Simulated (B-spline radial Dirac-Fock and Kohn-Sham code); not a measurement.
## Auger decay of the N5 hole in Cm⁴⁺

System: Cm⁴⁺, [Rn] 5f6.

These are calculated numbers from a B-spline atomic structure program; the model is independent-particle radiative and Coulomb Auger rates from relativistic LDA hole-state orbitals, with Dirac-Fock energies. Kinetic energies are configuration averages from the vacuum level; the two-hole energies are estimated from single-hole states.

```csv
transition,kinetic energy (eV),width (meV),share (%)
N5-N7O2,1.79,922,14.4
N5-N6O3,62.60,109,1.7
N5-N7O3,76.69,826,12.9
N5-N6O4,177.7,54.5,0.9
N5-N6O5,189.0,750,11.7
N5-N7O4,191.4,817,12.8
N5-N7O5,203.1,1440,22.6
N5-N7P1,274.8,176,2.8
N5-O1O5,290.1,95.1,1.5
N5-N7P2,301.3,159,2.5
N5-N7P3,316.2,136,2.1
N5-N7O7,326.3,54.6,0.9
N5-O2O5,364.9,86.4,1.3
N5-O3O5,439.8,114,1.8
N5-O4O5,551.9,114,1.8
N5-O5O5,563.4,128,2.0
```

Coster-Kronig rates are the weakest part of this model and often come out 1.5 to 2.5 times too large. Channels within a few eV of threshold rest on estimated energies and may be closed in reality. The listed channels hold 94 % of the non-radiative rate. Summed by principal shells, of 6.40 eV in all: NNO 78.5 %, NOO 12.4 %, NNP 8.0 %, NOP 1.1 %.
